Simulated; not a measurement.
Total energies of NbCp2Me(CH2) (C12H15Nb) from the program at PBE0-D4/def2-TZVP, gas phase (1 Eh = 27.2114 eV = 2625.5 kJ/mol). The reference geometry is relaxed at PBE-D4/def2-SVP.

```tsv
atom	x (Å)	y (Å)	z (Å)
Nb1	0.057	-0.021	0.154
C2	0.980	-1.705	-1.298
C3	-0.375	-1.515	-1.729
C4	-1.231	-1.945	-0.682
C5	-0.416	-2.397	0.402
C6	0.954	-2.270	0.012
H7	1.878	-1.492	-1.888
H8	-0.695	-1.092	-2.689
H9	-2.326	-1.923	-0.697
H10	-0.783	-2.775	1.362
H11	1.828	-2.554	0.608
C12	0.447	2.323	0.684
C13	-0.419	2.315	-0.455
C14	0.284	1.729	-1.539
C15	1.593	1.372	-1.076
C16	1.702	1.761	0.293
H17	0.189	2.697	1.680
H18	-1.449	2.686	-0.482
H19	-0.112	1.557	-2.548
H20	2.389	0.918	-1.678
H21	2.589	1.646	0.924
C22	-2.109	0.355	0.740
H23	-2.173	1.238	1.405
H24	-2.504	-0.506	1.313
H25	-2.778	0.529	-0.132
C26	0.679	-0.259	2.047
H27	1.063	0.557	2.690
H28	0.737	-1.229	2.580
```

```json
{"state": "charge 0 singlet", "geometry": "reference", "energy (Eh)": "-522.91133"}
{"state": "charge 1 doublet", "geometry": "reference", "energy (Eh)": "-522.66238"}
{"state": "charge -1 doublet", "geometry": "reference", "energy (Eh)": "-522.88005"}
{"state": "charge -1 doublet", "geometry": "relaxed at PBE-D4/def2-SVP", "energy (Eh)": "-522.89241"}
{"state": "free Nb atom (sextet)", "geometry": "–", "energy (Eh)": "-56.81952"}
{"state": "free C atom (triplet)", "geometry": "–", "energy (Eh)": "-37.80537"}
{"state": "free H atom (doublet)", "geometry": "–", "energy (Eh)": "-0.50104"}
```

In the def2 sets Nb takes a core potential; there is no spin–orbit coupling. Single mean-field runs in def2-TZVP are fitted with def2-universal-jkfit.

(1) Work out the vertical ionisation energy to the doublet.

(2) Work out the vertical electron affinity, to the doublet.

(3) Give the fundamental gap IE − EA, the Mulliken electronegativity (IE + EA)/2 and the hardness (IE − EA)/2.

(4) How much does the charge -1 doublet relax, and what is the adiabatic electron affinity?

(5) What is the binding energy per atom against free atoms?

(1) E(charge 1 doublet) − E(charge 0 singlet) = -522.66238 − (-522.91133) = 0.24895 Eh = 6.77 eV. For comparison, −ε of the highest occupied level is 5.38 eV at this level, 1.39 eV less.

(2) E(charge 0 singlet) − E(charge -1 doublet) = -522.91133 − (-522.88005) = -0.03128 Eh = -0.85 eV; negative, so the extra electron isn't bound. The basis lacks diffuse functions, which makes affinities too small.

(3) From the values in Eh: IE − EA = 0.24895 − (-0.03128) = 0.28023 Eh = 7.63 eV; (IE + EA)/2 = 2.96 eV; (IE − EA)/2 = 3.81 eV. The HOMO–LUMO gap of the same run is 4.98 eV, 2.65 eV smaller than the fundamental gap.

(4) Relaxation: -522.88005 − (-522.89241) = 0.01236 Eh = 0.34 eV. Adiabatic electron affinity: -0.01892 Eh = -0.51 eV, without zero-point energy. 

(5) Atoms: 1 × (-56.81952) + 12 × (-37.80537) + 15 × (-0.50104) = -517.99956 Eh. Binding: -517.99956 − (-522.91133) = 4.91177 Eh = 133.66 eV, or 4.77 eV for each of 28 atoms (no zero-point energy, no counterpoise term).

The restricted singlet is unstable towards broken spin symmetry in Hartree–Fock (as tested in another run); at PBE0-D4/def2-TZVP this wasn't settled. At PBE0-D4/def2-TZVP the highest occupied level of the charge -1 doublet lies above zero (up to 2.21 eV). By energy differences it is unbound by 0.85 eV (vertical, to the charge 0 singlet, at PBE0-D4/def2-TZVP) and held by the finite basis. At PBE0-D4/def2-TZVP the highest occupied level of the relaxed charge -1 doublet lies above zero (up to 1.21 eV). By energy differences, losing it releases 0.51 eV (each at its own geometry, to the charge 0 singlet, at PBE0-D4/def2-TZVP).

Cost: 4 timed runs behind this (PBE0-D4/def2-TZVP single point; inputs of 28 atoms) took 6.5 to 14 s of wall time each, on one NVIDIA H100 GPU, with 2 threads of AMD EPYC 7R13. Launch command: `dft run in.yaml --threads 2 --pin off --events-out ev --progress --plain --max-ram 32768MiB --backend cuda --devices 0, --max-vram 18GiB`. The hosts and some GPUs were shared, so the times are rough. The program was a development build.
